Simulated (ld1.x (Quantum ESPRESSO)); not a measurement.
Scattering properties, TM potential for calcium (Ca)

ld1.x (Quantum ESPRESSO) 7.5 input, shortened:

```
&input
   title='Ca', zed=20., rel=1, dft='PBE', iswitch=3,
   config='[Ar] 3d0 4s0 4p0'
 /
 &inputp
   pseudotype=2, tm=.true., lloc=0,
   nlcc=.false.
 /
3
3P  2  1   6.00   0.00  1.90  1.90  0.0
3D  3  2   0.00   0.00  2.45  2.45  0.0
3S  1  0   2.00   0.00  1.70  1.70  0.0
 &test
   configts(1)='3s2 3p6 3d0 4s0 4p0'
 /
```

The phase is arctan(r·u′/u) with u = r·R(r), unwrapped; energies in Ry, scanned from -7 to 5 Ry. A pole is an energy at which the radial function vanishes at the test radius. The pseudo phase is shifted by a multiple of π to meet the all-electron one at the reference energy, and phase errors are pseudo minus all-electron; the curves can meet again beyond the range given. Levels narrower than the energy grid can be missing from the lists of poles.

```
channel  radius (bohr)  reference energy (Ry)  poles, all-electron  poles, pseudo  unbroken range about the reference energy with phases within 0.05 rad  phase error 1 Ry above the reference energy (rad)
      s           2.65                  -4.57          -4.51, 1.94    -4.51, 1.24                                                             below -1.7                                             -0.002
      p           2.65                  -3.16          -3.04, 2.80    -3.04, 2.39                                                             below -0.8                                             -0.003
      d           2.65                  -1.17          -0.79, 3.93    -0.78, 4.75                                                              below 0.5                                             +0.010
```

Phases in the d channel:

```tsv
E (Ry)	all-electron	pseudo
-7.00	1.416	1.416
-6.74	1.413	1.413
-6.48	1.409	1.409
-6.22	1.405	1.405
-5.96	1.401	1.401
-5.70	1.396	1.396
-5.44	1.391	1.391
-5.18	1.385	1.385
-4.92	1.379	1.379
-4.66	1.372	1.372
-4.40	1.364	1.364
-4.14	1.355	1.355
-3.88	1.345	1.345
-3.62	1.334	1.334
-3.36	1.320	1.320
-3.10	1.303	1.303
-2.84	1.282	1.282
-2.58	1.254	1.254
-2.32	1.214	1.215
-2.06	1.154	1.155
-1.80	1.042	1.043
-1.54	0.750	0.753
-1.28	-0.401	-0.400
-1.02	-1.339	-1.338
-0.76	-1.586	-1.583
-0.50	-1.703	-1.698
-0.24	-1.788	-1.780
0.02	-1.870	-1.855
0.28	-1.969	-1.941
0.54	-2.110	-2.056
0.80	-2.348	-2.232
1.06	-2.796	-2.537
1.32	-3.464	-3.058
1.58	-3.975	-3.652
1.84	-4.245	-4.042
2.10	-4.394	-4.258
2.36	-4.486	-4.386
2.62	-4.550	-4.469
2.88	-4.596	-4.527
3.14	-4.633	-4.570
3.40	-4.663	-4.604
3.66	-4.688	-4.632
3.92	-4.711	-4.655
4.18	-4.733	-4.676
4.44	-4.753	-4.693
4.70	-4.774	-4.710
4.96	-4.795	-4.725
```

Timing: the calculation behind this took 3.2 s (wall time) on one thread (processor not recorded).
